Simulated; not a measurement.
The plutonium ion Pu3+, configuration [Xe] 4f14 5d10 5f5 6s1 6p6 7s1 (not the ground configuration). Calculated with a radial shooting solver on a logarithmic mesh with Libxc functionals: scalar-relativistic Kohn-Sham, PBEsol, spin-polarised, spherical densities, point nucleus; open shells are filled with parallel spins first (spin-orbit coupling, left out, can overturn this in heavy ions).

Normalised radial functions P(r) = r R(r), r in bohr:

```
   r/bohr * 5d down, o 6s up, + 6p down (the largest magnitude, 1.22, reaches the edge; | marks zero, & curves that meet)
 0.002531                             &  o
 0.003458                             &  o
 0.004724                             *+ o
 0.006402                             *+ o
 0.008746                             *+o
  0.01195                             *o+
  0.01632                            o|* +
   0.0223                          o  | * +
  0.03022                         o   |  *+
  0.04129                         o   |  +  *
   0.0564                            o+        *
  0.07706                          +  |   o      *
   0.1044                        +    |     o   *
   0.1427                          +  | *o
   0.1949                   *   o     |   +
   0.2663             *       o       |      +
   0.3638                      *      |+o
    0.493                    +        |           *o
   0.6735                    +        |     o                    *
   0.9202                o            |   +                    *
    1.257      o                      |             *   +
    1.717            o                |    *              +
    2.328                      o      |*          +
     3.18                            o*   +
    4.344                             &+
    5.935                             &
    8.108                             &
```

5d down: eigenvalue -137.51 eV, 2 radial nodes at r = 0.152, 0.412 bohr, <r> = 0.838 bohr, 90 % of the charge inside 1.22 bohr. 6s up: eigenvalue -82.000 eV, 5 radial nodes at r = 0.0148, 0.0611, 0.157, 0.345, 0.746 bohr, <r> = 1.38 bohr, 90 % of the charge inside 1.95 bohr. 6p down: eigenvalue -50.068 eV, 4 radial nodes at r = 0.0578, 0.164, 0.377, 0.847 bohr, <r> = 1.69 bohr, 90 % of the charge inside 2.42 bohr.

Timing: the calculation behind this took 0.42 s on one thread (processor not recorded).
